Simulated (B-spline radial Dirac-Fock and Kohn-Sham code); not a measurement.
# Fr⁺ 3p3/2: cross section and angular parameters

System: Fr⁺, [Xe] 4f14 5d10 6s2 6p6; threshold 3649.8 eV (orbital energy of the model). Method: Dirac-Hartree-Slater photoionisation with a Latter tail; cross sections with all multipoles, angular parameters from the dipole term and its interference with E2. Computed with a radial B-spline solver.

For linearly polarised light dσ/dΩ = σ/(4π) [1 + β P₂(cos θ) + (δ + γ cos²θ) sin θ cos φ], with θ from the polarisation vector and φ the angle between the beam and the projection of the electron momentum on the plane normal to the polarisation.

```csv
hν (eV),σ (kb),β,γ,δ
4000,74.0,0.872,0.350,0.141
5414.7,43.4,1.454,0.050,0.018
6240,33.1,1.556,-0.054,0.014
8530,?,?,?,?
11200,9.45,1.712,0.307,0.033
12000,8.05,1.716,0.410,0.036
12900,6.78,1.718,0.529,0.038
15000,4.70,1.714,0.804,0.044
```

**Question.** Give the values at 8530 eV.

**Answer.** σ = 17.3 kb, β = 1.672, γ = 0.008, δ = 0.023.
